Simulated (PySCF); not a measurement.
C3H12BPSi.
Cartesian coordinates in Å at the PBE0-D3(BJ)/def2-SVP level; atoms count from 1:
```
atom  x, y, z in Å
B1     3.8387   -0.1488    1.0678
P2     2.3721    0.9534    1.2950
Si3    0.5907   -0.0460    0.3617
C4    -0.9294    1.0306    0.6652
C5    -2.2002    0.6068   -0.0736
C6    -2.6990   -0.7805    0.3008
H7     3.7128   -1.3270    1.3025
H8     4.9231    0.3198    0.8230
H9     2.6025    2.1185    0.5159
H10    0.7653   -0.2719   -1.1084
H11    0.5236   -1.3732    1.0442
H12   -1.1006    1.0597    1.7561
H13   -0.6508    2.0603    0.3796
H14   -2.9945    1.3456    0.1289
H15   -2.0224    0.6523   -1.1624
H16   -1.9637   -1.5629    0.0499
H17   -3.6316   -1.0277   -0.2283
H18   -2.8981   -0.8550    1.3821
```

All values: CAM-B3LYP/def2-SVPD (PySCF, non-relativistic), on one gas-phase PBE0-D3(BJ)/def2-SVP geometry that isn't relaxed in the solvent. The solvent is an IEF-PCM continuum (Bondi radii, 1.10 Å for H, scaled by 1.2), and excitations are vertical TDDFT with non-equilibrium linear response and a frozen core. Only the electrostatic response of the medium enters.

Gas-phase singlets (H = HOMO, L = LUMO):

| state | E (eV) | λ (nm) | f | leading configuration |
| --- | --- | --- | --- | --- |
| S1 | 4.836 | 256 | 0.101 | H→L 90% |
| S2 | 5.735 | 216 | 0.078 | H-1→L 67% |
| S3 | 6.171 | 201 | 0.014 | H-4→L 57% |
| S4 | 6.363 | 195 | 0.023 | H→L+2 67% |
| S5 | 6.663 | 186 | 0.078 | H→L+1 70% |

Task: What are the lowest 5 singlets in tetrahydrofuran (ε = 7.426)?

Result: 
| state | E (eV) | λ (nm) | f | leading configuration | change by rank (eV) |
| --- | --- | --- | --- | --- | --- |
| S1 | 4.741 | 262 | 0.135 | H→L 92% | -0.095 |
| S2 | 5.655 | 219 | 0.102 | H-1→L 61% | -0.080 |
| S3 | 6.139 | 202 | 0.015 | H-4→L 74% | -0.032 |
| S4 | 6.423 | 193 | 0.039 | H→L+1 61% | +0.060 |
| S5 | 6.715 | 185 | 0.133 | H→L+2 56% | +0.052 |

Task: The ground-state energy changes by -0.056 eV from gas to tetrahydrofuran. By how much does the total energy of gas-phase S1 change?

Result: E(S1) = E(S0) + excitation energy, so it changes by -0.056 − 0.095 = -0.151 eV: it is lowered more than the ground state, which is what a red shift means. This is the vertical state, with the slow part of the continuum still set for S0.

Task: How do the frontier levels move from gas to tetrahydrofuran?

Result: 
```csv
orbital,gas (eV),solvent (eV),change (eV),"Löwdin shares, gas","Löwdin shares, solvent"
LUMO+2,1.18,1.29,+0.11,"B1 37 %, Si3 17 %, P2 14 %, H9 11 %","Si3 26 %, P2 11 %, B1 7 %, C6 7 %"
LUMO+1,1.08,1.23,+0.15,"Si3 19 %, C6 10 %, P2 9 %, C5 9 %","B1 43 %, P2 13 %, Si3 9 %, H9 7 %"
LUMO,-0.51,-0.51,0.00,"B1 47 %, P2 23 %, H7 9 %, H8 8 %","B1 48 %, P2 23 %, H7 9 %, H8 9 %"
HOMO,-8.40,-8.38,+0.02,"P2 58 %, B1 18 %, Si3 10 %, H9 6 %","P2 58 %, B1 18 %, Si3 10 %, H9 5 %"
HOMO-1,-9.69,-9.54,+0.15,"P2 20 %, C4 19 %, Si3 19 %, B1 12 %","C4 21 %, Si3 19 %, P2 17 %, C5 12 %"
HOMO-2,-10.28,-10.13,+0.15,"Si3 20 %, P2 14 %, C4 14 %, H11 12 %","Si3 19 %, P2 17 %, C4 12 %, H11 12 %"
HOMO-3,-10.80,-10.63,+0.17,"Si3 16 %, B1 12 %, P2 12 %, H10 11 %","Si3 17 %, C4 13 %, C5 12 %, H11 10 %"
```

The HOMO–LUMO gap goes from 7.89 to 7.87 eV. Rows go by rank; for HOMO-3, LUMO+1 and LUMO+2 the atom shares or the degeneracy differ between the runs, so the row needn't follow one orbital.

Timing: of two timed runs behind this (TDDFT CAM-B3LYP/def2-SVPD; inputs of 18 atoms), the shorter took 50 s of wall time and the longer 2.7 min, on one thread of Arm Neoverse V1. The hosts were shared with other jobs.
